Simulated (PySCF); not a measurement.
# From a computed spectrum to the compound

A species of 7 atoms with charge 0 has these harmonic modes (PBE0, small Gaussian bases with core potentials, PySCF 2.14.0):

```csv
cm⁻¹,km/mol,symmetry
21,45.3,a2''
49,9.2,e'
49,9.2,e'
130,13.7,a2''
138,0.0,e''
138,0.0,e''
149,0.0,a2'
219,0.4,e'
219,0.4,e'
358,0.0,a1'
378,123.3,e'
378,123.3,e'
2288,126.3,e'
2288,126.3,e'
2291,0.0,a1'
```

(1) Which species is it, and in which structure?

## Answers

(1) Yb(CN)3 (singlet in the valence; each metal's 4f electrons, 13 of them, lie in its core potential, out of spins and levels):
```xyz
7

Yb    0.0000    0.0000    0.0000
C     2.2992    0.0000    0.0000
N     3.4652    0.0000    0.0000
C    -1.1496    1.9912    0.0000
N    -1.7326    3.0010    0.0000
C    -1.1496   -1.9911    0.0000
N    -1.7326   -3.0010    0.0000
```
Ideal gas at 298.15 K and 1 bar: S = 438.0 J/(mol K), Cp = 124.6 J/(mol K), H − H(0 K) = 29.1 kJ/mol (rigid rotor, harmonic modes, spin degeneracy alone, that of the 4f electrons in the core included; the modes under 60 cm⁻¹ make these uncertain). An lcecp potential fixes the number of 4f electrons, so in runs with it no electron can move into or out of that shell.
 The answer isn't unique; the calculation gave this one.

Timing: the PySCF run behind this (7 atoms in its input) took 42 s on 2 threads of Arm Neoverse V1. The host was shared with other jobs.
